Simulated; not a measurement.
The numbers below are computed, except where a source is named.
Neutral rutherfordium inside a hard spherical wall (all orbitals vanish at R), configuration held at [Rn] 5f14 6d2 7s2 and not refilled when levels cross. Level of theory: scalar-relativistic Kohn-Sham, PBE, spin-unpolarised, spherical densities, point nucleus (a radial shooting solver on a logarithmic mesh with Libxc functionals). Eigenvalues in eV, with the zero of energy where the potential of the charges vanishes at infinity; a dash marks a level that is unbound or too diffuse for the functional's potential to be trusted. A positive occupied level is held by the wall or, in an anion where self-interaction has pushed it up, behind a barrier. The pressure on the wall is -dE/dV.

R (bohr)  E (hartree)  kinetic (hartree)    e(6p)    e(5f)   e(7s)   e(6d)  e(7p, empty)  e(7d, empty)  pressure (GPa)
free      -38524.7897          48611.120  -33.381  -17.454  -5.869  -2.130        -1.184             -               0
15        -38524.7897          48611.120  -33.377  -17.451  -5.866  -2.127        -1.171         1.218        0.000125
10        -38524.7884          48611.129  -33.262  -17.333  -5.788  -2.029        -0.916         3.131          0.0275
8         -38524.7808          48611.184  -32.878  -16.939  -5.507  -1.691        -0.231         5.700           0.333
7         -38524.7645          48611.288  -32.345  -16.390  -5.075  -1.211         0.684         8.283            1.27
3.5       -38523.3309          48617.613  -21.681   -4.714  12.980  11.959        31.299        60.123             398
3         -38521.6431          48624.865  -15.151    2.571  29.215  21.532        55.497        93.462            1350
2.5       -38517.0354          48644.096   -1.136   17.133  66.394  42.053        106.25        158.23            5700
2         -38501.9612          48702.834   35.752   49.802  163.07  94.267        227.39        302.31           31700
1.5       -38438.5869          48928.899   165.41   137.77  462.84  263.83        577.81        691.74          268000

Run times: 10 timed runs behind this took 0.19 to 0.26 s of wall time each (median 0.22 s), on one thread (processor not recorded).
